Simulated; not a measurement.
The numbers below are computed, except where a source is named.
Md+, configuration [Rn] 5f13 7s1 (the NIST ground configuration). Level of theory: Dirac Kohn-Sham, PBE, spin-unpolarised, spherical densities, finite nucleus; open shells fill j = l - 1/2 first; Fermi nuclear charge, rms radius 5.89 fm (estimated from 0.836 A^(1/3) + 0.57 fm) (a radial shooting solver on a logarithmic mesh with Libxc functionals).

Radial electron density D(r) = 4 pi r^2 rho(r):

r (bohr),D(r) (e/bohr)
0.002979,115.2
0.003496,128.9
0.004135,142.4
0.004852,153.4
0.005694,161.5
0.006736,166.0
0.007905,166.0
0.009276,162.1
0.01097,155.0
0.01288,148.0
0.01511,143.8
0.01788,145.8
0.02098,155.3
0.02462,170.8
0.02912,188.3
0.03417,198.8
0.0401,197.9
0.04744,184.8
0.05567,169.4
0.06533,163.3
0.07728,173.7
0.09069,191.4
0.1073,198.0
0.1259,180.5
0.1477,149.8
0.1748,130.3
0.2051,136.2
0.2407,148.6
0.2847,140.2
0.3341,107.8
0.3921,73.56
0.4638,55.83
0.5443,53.47
0.6387,51.55
0.7556,43.47
0.8867,33.35
1.041,24.79
1.231,17.97
1.444,12.61
1.695,8.081
2.005,4.523
2.353,2.396
2.784,1.209
3.267,0.6631
3.833,0.3762
4.535,0.1940
5.321,0.08757
6.245,0.03125
7.387,0.007658
8.669,0.001391
10.17,0.0001682

D(r) has 4 maxima, at r = 0.00730, 0.0364, 0.104, 0.251 bohr, and minima at 0.0157, 0.0643, 0.180 bohr, inside which lie 2.13, 10.76, 30.25 electrons.

Time and hardware: the run behind this needed 0.19 s on one thread (processor not recorded).
